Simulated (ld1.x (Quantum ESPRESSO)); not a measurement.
# chlorine: TM pseudisation with PBE, scalar-relativistic reference atom.

chlorine, norm-conserving Troullier–Martins (Kleinman–Bylander form), made with ld1.x (Quantum ESPRESSO) 7.5 (PBE, scalar-relativistic). Core [Ne], reference 3s2 3p3 (charge +2). Waves: 3s (bound): rc 0.85 bohr; 3p (bound): rc 1.15 bohr; 3d channel at 0.4 Ry: rc 1.10 bohr. Local part: the d channel. Core correction: none.

All-electron outer shells of the reference configuration (PBE, scalar-relativistic, ld1.x):

```
shell  level (eV)  outermost node (bohr)  outermost maximum (bohr)
   3s      -44.92                   0.55                      1.24
   3p      -31.68                   0.53                      1.36
```

Question: Estimate the cutoffs (Ry, on a coarse ladder) from which the occupation-weighted sum of valence levels, in a spherical-Bessel basis at the reference potential, stays within 10 and 1 mRy of its value at 400 Ry.

Answer: 160 Ry and over 300 Ry.

Question: Does the potential have ghost states?

Answer: Ghost state, extra bound levels that the all-electron valence spectrum of the same l lacks: s at -46.4 eV. A true bound ghost makes a file unfit for plane-wave use.

Question: Which valence shell sets the plane-wave cutoff?

Answer: 3s: its level needs 300 Ry to come within 1 mRy, against 80 Ry for 3p.

Its largest configuration-test error is -293 meV (3s2 3p1). 5 of 7 tests not solved or not reliable. Not counted: 3s2 3p5.3 (solver errors, printed error -322 eV); 3s2 3p5 (solver errors, printed error -273 eV); 3s2 3p4 (solver errors, printed error -227 eV); 2 more.

Cost: the run behind this needed 1.8 s (wall time) on one thread (processor not recorded).
